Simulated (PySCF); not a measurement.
Compound: C5H8FO2 (doublet state).
Numbering: `[CH3:1][CH:2][O:3][C@@H:4]1[O:5][CH2:6][C@H:7]1[F:8]` (hydrogens: H9, H10, H11 on C1; H12 on C2; H13 on C4; H14, H15 on C6; H16 on C7)

Cartesian coordinates in Å at the GFN2-xTB level; atoms count from 1:
```xyz
16
C5H8FO2 angstrom
C      2.8266   -0.5043   -0.6481
C      1.6340    0.3594   -0.5274
O      0.4116   -0.2922   -0.5383
C     -0.6771    0.4682   -0.1910
O     -0.7732    0.7618    1.2083
C     -2.0522    0.1330    1.3215
C     -1.9780   -0.3404   -0.1313
F     -2.9818    0.0939   -0.9456
H      3.6591    0.0663   -1.0552
H      2.6041   -1.3445   -1.3017
H      3.1426   -0.9096    0.3215
H      1.6700    1.3145   -0.0314
H     -0.7373    1.3940   -0.7859
H     -2.0656   -0.6439    2.0870
H     -2.8443    0.8643    1.5006
H     -1.8461   -1.4114   -0.2943
```

The hyperfine couplings belong to this conformer and change with its torsions.

Level of theory: UKS B3LYP, pcH-1 on C F H O, non-relativistic, mean-field spin-orbit, GIAO in PySCF. Geometry: GFN2-xTB, one conformer, isolated molecule. Couplings are sensitive to structure, and on GFN2-xTB geometries they can be far from those on DFT ones. No stability test was run, so a lower SCF solution isn't excluded.

Problem. The isotropic 13C couplings are +148.6, -23.2, -4.0, -1.8 MHz. Assign them to C1; C2; C4; C7.

Solution. 
```json
{"site": "C1", "a_iso (MHz)": "-23.2", "ρ(0) (bohr⁻³)": "-0.0206", "position": "1 bond from C2", "distance from C2 (Å)": "1.48", "spin population": "-0.07", "largest |T| (MHz)": "3.2"}
{"site": "C2", "a_iso (MHz)": "+148.6", "ρ(0) (bohr⁻³)": "+0.1322", "position": "largest spin population", "distance from C2 (Å)": "0.00", "spin population": "+0.93", "largest |T| (MHz)": "157.3"}
{"site": "C4", "a_iso (MHz)": "-4.0", "ρ(0) (bohr⁻³)": "-0.0035", "position": "2 bonds from C2", "distance from C2 (Å)": "2.34", "spin population": "-0.01", "largest |T| (MHz)": "2.0"}
{"site": "C7", "a_iso (MHz)": "-1.8", "ρ(0) (bohr⁻³)": "-0.0016", "position": "3 bonds from C2", "distance from C2 (Å)": "3.70", "spin population": "0.00", "largest |T| (MHz)": "0.7"}
```

Problem. The isotropic 17O couplings are -19.3, -0.9 MHz. Assign them to O3; O5.

Solution. 
```
site  a_iso (MHz)  ρ(0) (bohr⁻³)         position  distance from C2 (Å)  spin population  largest |T| (MHz)
  O3        -19.3        +0.0318   1 bond from C2                  1.39            +0.08               51.5
  O5         -0.9        +0.0015  3 bonds from C2                  2.99            +0.01                3.5
```

ρ(0) is the spin density at the nucleus and T the dipolar tensor; entries for several nuclei are means. The largest Mulliken spin populations are on C2 (+0.93), O3 (+0.08), C1 (-0.07) and H11 (+0.06). C2 is the only atom above +0.15. The angles at C2 add up to 354.6°, so it is nearly planar; its axial dipolar tensor and the negative coupling of its proton fit spin in a p orbital normal to that plane.

Means are taken over nuclei equivalent by connectivity, which assumes that they swap fast. The three 1H nuclei of mean +66.6 MHz run from 26.9 to 138.2 MHz in the frozen geometry.

The PySCF run behind this (16 atoms in its input) took 78 s of wall time on one thread of Arm Neoverse V1, with a peak memory of 1 GiB. The host was shared with other jobs.
